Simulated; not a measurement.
Species: Ts. Configuration: [Rn] 5f14 6d10 7s2 7p5 (a chosen configuration; the ground configuration is not known).

Method: Dirac Kohn-Sham, BP86, spin-unpolarised, spherical densities, point nucleus; open shells fill j = l - 1/2 first; computed with a radial shooting solver on a logarithmic mesh with Libxc functionals.

Energy parts (Ry):
total: -107689.5228
kinetic: 170196.8141
electron-nucleus: -313815.6106
Hartree: 37494.2892
exchange-correlation: -1565.0155

Orbitals (lengths in bohr, moments of r in powers of bohr; <r^-3> diverges for s and p1/2; r(max) is where P^2 peaks):
\begin{tabular}{lrrrr}
orbital & occ. & eigenvalue (Ry) & <r^-3> & r(max) \\ \hline
1s1/2 & 2 & -16107.49 & - & 0.004490 \\
2s1/2 & 2 & -3353.110 & - & 0.03120 \\
2p1/2 & 2 & -3246.895 & - & 0.01965 \\
2p3/2 & 4 & -2204.161 & 88020 & 0.03281 \\
3s1/2 & 2 & -907.3368 & - & 0.09106 \\
3p1/2 & 2 & -861.6285 & - & 0.08269 \\
3p3/2 & 4 & -607.0547 & 24470 & 0.1080 \\
3d3/2 & 4 & -546.7226 & 4446 & 0.08129 \\
3d5/2 & 6 & -506.5080 & 2834 & 0.08723 \\
4s1/2 & 2 & -265.6879 & - & 0.2026 \\
4p1/2 & 2 & -244.2896 & - & 0.1974 \\
4p3/2 & 4 & -170.6471 & 7330 & 0.2433 \\
4d3/2 & 4 & -140.9879 & 1314 & 0.2293 \\
4d5/2 & 6 & -129.9007 & 804.5 & 0.2405 \\
4f5/2 & 6 & -91.13058 & 222.0 & 0.1953 \\
4f7/2 & 8 & -87.82170 & 199.1 & 0.2000 \\
5s1/2 & 2 & -72.69914 & - & 0.4018 \\
5p1/2 & 2 & -63.18251 & - & 0.4054 \\
5p3/2 & 4 & -41.40227 & 2164 & 0.4898 \\
5d3/2 & 4 & -28.62324 & 356.3 & 0.5024 \\
5d5/2 & 6 & -25.69470 & 213.4 & 0.5248 \\
5f5/2 & 6 & -10.39899 & 46.43 & 0.5519 \\
5f7/2 & 8 & -9.72820 & 40.97 & 0.5635 \\
6s1/2 & 2 & -15.16829 & - & 0.7807 \\
6p1/2 & 2 & -11.57731 & - & 0.8151 \\
6p3/2 & 4 & -6.48454 & 476.9 & 1.003 \\
6d3/2 & 4 & -2.45642 & 57.43 & 1.150 \\
6d5/2 & 6 & -2.00007 & 32.54 & 1.215 \\
7s1/2 & 2 & -1.78188 & - & 1.672 \\
7p1/2 & 2 & -0.90614 & - & 1.892 \\
7p3/2 & 3 & -0.34393 & 41.78 & 2.599 \\
\end{tabular}

The highest occupied level is 7p3/2 at -4.679 eV. Summed over all electrons, <r^2> = 97.56 bohr^2, which gives a Langevin (diamagnetic) susceptibility term of -77.3 x 10^-6 cm^3/mol. The density falls to 0.001 e/bohr^3 at r = 4.89 bohr.

Time and hardware: the run behind this took 0.23 s of wall time on one thread (processor not recorded).
